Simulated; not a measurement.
Values are calculated unless marked as measured or tabulated.
Species: O2+. Configuration: [He] 2s2 2p2 (the NIST ground configuration). Level of theory: non-relativistic Kohn-Sham, SCAN, spin-polarised, spherical densities, point nucleus; open shells are filled with parallel spins first; meta-GGA in the generalised Kohn-Sham scheme (a radial shooting solver on a logarithmic mesh with Libxc functionals).

Normalised radial functions P(r) = r R(r), r in bohr:

r,2s down
0.006275,0.0640
0.006963,0.0707
0.007665,0.0773
0.008505,0.0852
0.009437,0.0939
0.01047,0.1033
0.01153,0.1127
0.01279,0.1238
0.01419,0.1358
0.01562,0.1477
0.01733,0.1616
0.01923,0.1766
0.02134,0.1925
0.02349,0.2082
0.02607,0.2261
0.02892,0.2450
0.03184,0.2632
0.03533,0.2836
0.0392,0.3045
0.04349,0.3257
0.04788,0.3453
0.05312,0.3660
0.05895,0.3859
0.06489,0.4029
0.072,0.4193
0.07989,0.4328
0.08864,0.4423
0.09758,0.4469
0.1083,0.4461
0.1201,0.4382
0.1322,0.4235
0.1467,0.3985
0.1628,0.3629
0.1807,0.3156
0.1989,0.2611
0.2207,0.1899
0.2448,0.1061
0.2695,0.0183
0.2991,-0.0860
0.3318,-0.2012
0.3682,-0.3231
0.4053,-0.4392
0.4497,-0.5643
0.499,-0.6836
0.5493,-0.7836
0.6095,-0.8759
0.6763,-0.9479
0.7504,-0.9947
0.826,-1.0131
0.9166,-1.0047
1.017,-0.9671
1.119,-0.9088
1.242,-0.8240
1.378,-0.7225
1.529,-0.6113
1.684,-0.5063
1.868,-0.3966
2.073,-0.2970
2.282,-0.2176
2.532,-0.1475
2.809,-0.0943
3.117,-0.0565
3.431,-0.0331
3.807,-0.0172

2s down: eigenvalue -55.655 eV, 1 radial node at r = 0.275 bohr, <r> = 1.05 bohr, 90 % of the charge inside 1.65 bohr.

Empty levels of this run are not shown, since the potential may be unsettled where no density lies.

The run behind this took 0.42 s (wall time) on one thread (processor not recorded).
